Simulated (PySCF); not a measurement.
Bonds: B1-Cl2 1.751 Å, B1-Cl3 1.751 Å, B1-N4 1.400 Å, N4-C5 1.198 Å, C5-O6 1.163 Å.

Geometry: PBE0-D3(BJ)/def2-SVP; GIAO shifts from PySCF 2.14.0 with density-fitted response routines, gas phase, non-relativistic, averaged over equivalent atoms.

At PBE0/pcSseg-1 (116 basis functions, 8 s wall time on 1 thread of an x86-64 server CPU, shared host):
```
  atoms  δ (ppm)
     B1     30.9
Cl2/Cl3    241.0
     N4     84.8
     C5    125.8
     O6    180.1
```

Chemical shifts δ = σref − σ; BF3·OEt2 for 11B (σ = 100.73 ppm); HCl for 35Cl (σ = 943.27 ppm); 15N (σ = 265.67 ppm) vs NH3; 13C (σ = 184.41 ppm) vs TMS; H2O for 17O (σ = 334.56 ppm), all at this level.

Predict the values at B3LYP/pcSseg-1 on the same geometry.

Answers


| atoms | δ at B3LYP/pcSseg-1 | change |
| --- | --- | --- |
| B1 | 32.3 | +1.4 |
| Cl2/Cl3 | 239.6 | -1.4 |
| N4 | 85.4 | +0.6 |
| C5 | 124.5 | -1.3 |
| O6 | 181.2 | +1.1 |

References, each an isolated molecule treated in the same way: 11B (σ = 97.83 ppm) vs BF3·OEt2; 35Cl (σ = 930.46 ppm) against HCl; 15N (σ = 263.54 ppm) vs NH3; 13C (σ = 179.24 ppm) vs TMS; 17O (σ = 334.04 ppm) vs H2O.

The largest change is at B1 (boron bonded to 2 Cl, N). Cost: 116 basis functions, 6.1 s wall time on 1 thread of an x86-64 server CPU, shared host.

Experimental scales use liquid or dissolved standards, which lie at an offset from isolated NH3 (liquid NH3: subtract about 20 ppm) and H2O (liquid H2O: subtract about 36 ppm).
